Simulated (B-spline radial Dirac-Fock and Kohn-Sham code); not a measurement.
Model: relativistic Hartree-Fock (Dirac-Fock) wave functions, averaged over the configuration. Program: a radial atomic solver.

Question: This computed X-ray form factor belongs to an atom or ion in its tabulated ground configuration. Which?

| sin θ/λ (Å⁻¹) | f₀ |
| --- | --- |
| 0.1 | 24.972 |
| 0.5 | 24.310 |
| 0.7 | 23.673 |
| 0.8 | 23.286 |
| 1 | 22.394 |
| 1.2 | 21.369 |
| 1.6 | 19.049 |
| 1.8 | 17.821 |
| 5 | 6.020 |

Answer: Th⁶⁵⁺, with 25 electrons in [Ar] 3d7. f₀ tends to the number of electrons as s goes to zero, which the first rows give only roughly, and the rate of fall reflects the nuclear charge, 90.
